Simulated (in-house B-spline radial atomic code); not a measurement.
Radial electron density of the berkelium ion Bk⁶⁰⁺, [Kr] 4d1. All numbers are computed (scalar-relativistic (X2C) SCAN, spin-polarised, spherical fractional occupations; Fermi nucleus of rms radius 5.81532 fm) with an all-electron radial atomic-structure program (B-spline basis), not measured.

One-electron X2C: radii and densities carry no picture-change correction, so inner-shell <1/r> comes out high (for 1s by about 2 % at Z = 33, 5 % at 54, 10 % at 75, 30 % at 118) and <r> low.

Columns: r (bohr), 4πr²n(r) (electrons per bohr), bar.

```
0.000206    8.845 ##
0.000247    11.02 ###
0.000296    13.64 ###
0.000354    16.74 ####
0.000424    20.49 #####
0.000508    24.97 ######
0.000608    30.26 #######
0.000729    36.57 ########
0.000872    43.85 ##########
 0.00104    52.12 ############
 0.00125       62 ##############
  0.0015    73.02 #################
 0.00179    84.78 ###################
 0.00215    97.84 ######################
 0.00257      111 #########################
 0.00308    124.2 ############################
 0.00369    136.2 ###############################
 0.00442    146.2 ##################################
 0.00529    152.8 ###################################
 0.00634    155.2 ####################################
 0.00759    152.9 ###################################
 0.00909    146.1 #################################
  0.0109    136.7 ###############################
   0.013    128.2 #############################
  0.0156    124.3 ############################
  0.0187    129.3 ##############################
  0.0224    144.3 #################################
  0.0268    165.8 ######################################
  0.0321    185.3 ##########################################
  0.0385      192 ############################################
  0.0461    180.4 #########################################
  0.0552    157.4 ####################################
  0.0661    140.7 ################################
  0.0792    145.1 #################################
  0.0948    164.7 ######################################
   0.114    172.8 ########################################
   0.136    147.9 ##################################
   0.163    100.9 #######################
   0.195    66.05 ###############
   0.234    55.59 #############
    0.28    50.75 ############
   0.335    34.85 ########
   0.401    15.33 ####
    0.48    4.018 #
   0.575    0.577 
   0.689  0.04162 
   0.825 0.001369 
   0.988 1.809e-05
```

On this grid the curve has 3 maxima, near 0.00634, 0.0385, 0.114 bohr.

The 4p down radial function P(r) = rR(r), positive near the nucleus:

```tsv
r (bohr)	P
0.000206	0.00314
0.000296	0.005051
0.000424	0.008023
0.000608	0.0128
0.000872	0.0206
0.00125	0.03346
0.00179	0.05471
0.00257	0.09019
0.00369	0.1485
0.00529	0.2413
0.00759	0.3835
0.0109	0.5837
0.0156	0.8223
0.0224	1.02
0.0321	0.9906
0.0461	0.4842
0.0661	-0.5247
0.0948	-1.377
0.136	-0.8655
0.195	1.079
0.28	2.243
0.401	1.339
0.575	0.2639
0.825	0.01261
```

Timing: the calculation behind this took 0.35 s on one thread (processor not recorded).
